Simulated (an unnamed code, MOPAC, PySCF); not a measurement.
Species: H3OF, charge 0, multiplicity 1. SMILES: F.O
Structure (B3LYP-D3(BJ)/def2-TZVP (unnamed code) minimum search):
```
O
H 1 0.9637
H 1 0.9637 2 106.39
H 1 1.6905 2 113.90 3 -126.31
F 4 0.9446 3 154.89 1 171.74
```
Charge 0, spin multiplicity 1.

Unscaled harmonic wavenumbers (cm⁻¹) in rising order, each level at the stationary point that it reaches from this structure (no distance between atoms moves by over 0.3 Å); the order of modes can differ between levels, and a negative number is imaginary. B3LYP-D3(BJ)/def2-TZVP (PySCF, at the structure above): 237, 243, 272, 721, 861, 1619, 3639, 3783, 3882.

PM7 (MOPAC): 104, 119, 275, 384, 419, 1401, 2791, 2848, 3901. Zero-point energy 17.5 against 21.8 kcal/mol; where all levels lie over 400 cm⁻¹, the wavenumbers are on average 0.775 times those of B3LYP-D3(BJ)/def2-TZVP.

HF/6-31G* (unnamed code): 196, 204, 254, 637, 766, 1819, 4065, 4141, 4181. Zero-point energy 23.2 against 21.8 kcal/mol; where all levels lie over 400 cm⁻¹, the wavenumbers are on average 1.060 times those of B3LYP-D3(BJ)/def2-TZVP.

B3LYP/6-31G* (unnamed code): 164, 189, 315, 744, 830, 1703, 3639, 3725, 3837. Zero-point energy 21.7 against 21.8 kcal/mol; where all levels lie over 400 cm⁻¹, the wavenumbers are on average 0.998 times those of B3LYP-D3(BJ)/def2-TZVP.
